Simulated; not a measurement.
CH₃AlF₂ (`[CH3][Al]([F])[F]`). Charge 0, multiplicity 1.

```
atom   x (Å)   y (Å)   z (Å)
  C1  -0.815   0.379   0.116
 Al2   0.911  -0.436  -0.141
  F3   2.234   0.073   0.690
  F4   1.152  -1.674  -1.196
  H5  -1.578  -0.082  -0.512
  H6  -1.129   0.294   1.160
  H7  -0.775   1.447  -0.117
```

Q: List the harmonic frequencies (cm⁻¹, unscaled) at PBE0-D4/def2-TZVP. (An estimate is asked.)

A: The calculation gave: 19, 180, 238, 249, 600, 681, 701, 835, 920, 1228, 1441, 1443, 3052, 3129, 3150.

Q: Is this a minimum?

A: Yes, all 15 modes are real.

Q: Give the ideal-gas thermochemistry at 298.15 K and 1 bar (rigid rotor, harmonic oscillator; point group Cs, symmetry number 1).

A: Zero-point energy 106.9 kJ/mol; H(298) − E = 124.7 kJ/mol; entropy 329.1 J/(mol·K), of which translation 163.5, rotation 106.6, vibration 59.0; G(298) − E = 26.6 kJ/mol. Modes under 100 cm⁻¹ are hindered rotations or soft bends, so the harmonic entropy is rough.

Q: And at 400, 500, 600, 800 and 1000 K?

A: 
```tsv
T (K)	H − E (kJ/mol)	S (J/mol/K)	G − E (kJ/mol)
400	133.7	354.8	-8.3
500	143.5	376.7	-44.9
600	154.1	396.0	-83.5
800	177.1	429.1	-166.1
1000	202.0	456.8	-254.8
```

Wall times of runs on this molecule (7 atoms): PBE0-D4/def2-TZVP relaxation, 16 s; PBE0-D4/def2-TZVP vibrational analysis, 55 s. They ran on 2 threads (processor not recorded). The program was a development build.
